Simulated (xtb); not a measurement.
Se, charge +2, triplet (a state made from the parent by changing its charge; the spin is typed, not shown lowest); GFN1-xTB run with xtb.

Input for xtb:
```
$ xtb mol.xyz --gfn 1 --chrg 2 --uhf 2 --json

# file mol.xyz
1

Se     0.00000000     0.00000000     0.00000000
```

Task: Write the output that xtb gives for this input, abridged.

Result: 
```
   ID    Z sym.   atoms
    1   34 Se     1

           -------------------------------------------------
          |                Calculation Setup                |
           -------------------------------------------------

           -------------------------------------------------
          |                 G F N 1 - x T B                 |
           -------------------------------------------------

          ...................................................
          :                      SETUP                      :
          :.................................................:
          :  # basis functions                  10          :
          :  # atomic orbitals                   9          :
          :  # shells                            3          :
          :  # electrons                         4          :
          :  # halogen bonds                     0          :
          :  max. iterations                   250          :
          :  Hamiltonian                  GFN1-xTB          :
          :  restarted?                      false          :
          :  GBSA solvation                  false          :
          :  PC potential                    false          :
          :  electronic temp.          300.0000000     K    :
          :  accuracy                    1.0000000          :
          :  -> integral cutoff          0.2500000E+02      :
          :  -> integral neglect         0.1000000E-07      :
          :  -> SCF convergence          0.1000000E-05 Eh   :
          :  -> wf. convergence          0.2000000E-04 e    :
          :  Broyden damping             0.4000000          :
          :  net charge                          2          :
          :  unpaired electrons                  2          :
          ...................................................

 iter      E             dE          RMSdq      gap      omega  full diag
   1     -1.1401009 -0.114010E+01  0.943E+00    0.00       0.0  T
   2     -1.1401009  0.000000E+00  0.754E+00    0.00       0.0  T
   3     -1.1401009  0.000000E+00  0.581E+00    0.00       0.0  T
   4     -1.1401009  0.000000E+00  0.465E+00    0.00       0.0  T
   5     -1.1401009  0.000000E+00  0.372E+00    0.00       0.0  T
   6     -1.1401009  0.000000E+00  0.297E+00    0.00       0.0  T
   7     -1.1401009  0.000000E+00  0.238E+00    0.00       0.0  T
   8     -1.1401009  0.000000E+00  0.190E+00    0.00       0.0  T
[...]
         :: total energy              -1.140100892978 Eh    ::
[...]
         :: dispersion energy          0.000000000000 Eh    ::
         :: halogen bond corr.         0.000000000000 Eh    ::
         :: add. restraining           0.000000000000 Eh    ::
         :: total charge               2.000000000000 e     ::
         :::::::::::::::::::::::::::::::::::::::::::::::::::::

           -------------------------------------------------
          |                Property Printout                |
           -------------------------------------------------

    * Orbital Energies and Occupations

         #    Occupation            Energy/Eh            Energy/eV
      -------------------------------------------------------------
         1        2.0000           -2.5207240             -68.5924
         2        0.6667           -1.8719815             -50.9392
         3        0.6667           -1.8719815             -50.9392 (HOMO)
         4        0.6667           -1.8719815             -50.9392 (LUMO)
         5                         -1.5684682             -42.6802
         6                         -1.5684682             -42.6802
         7                         -1.5684682             -42.6802
         8                         -1.5684682             -42.6802
         9                         -1.5684682             -42.6802
      -------------------------------------------------------------
                  HL-Gap            0.0000000 Eh            0.0000 eV
             Fermi-level           -2.0338378 Eh          -55.3435 eV

  Mulliken/CM5 charges         n(s)   n(p)   n(d)
     1Se    2.00000  2.00000   2.000  2.000  0.000

Wiberg/Mayer (AO) data.
largest (>0.10) Wiberg bond orders for each atom

 ---------------------------------------------------------------------------
     #   Z sym  total        # sym  WBO       # sym  WBO       # sym  WBO
 ---------------------------------------------------------------------------
     1  34 Se   0.000
 ---------------------------------------------------------------------------

 dipole moment from electron density (au)
     X       Y       Z
   0.0000   0.0000   0.0000  total (Debye):    0.000

           -------------------------------------------------
          | TOTAL ENERGY               -1.140100892978 Eh   |
          | GRADIENT NORM               0.000000000000 Eh/α |
          | HOMO-LUMO GAP               0.000000000000 eV   |
           -------------------------------------------------

normal termination of xtb
```
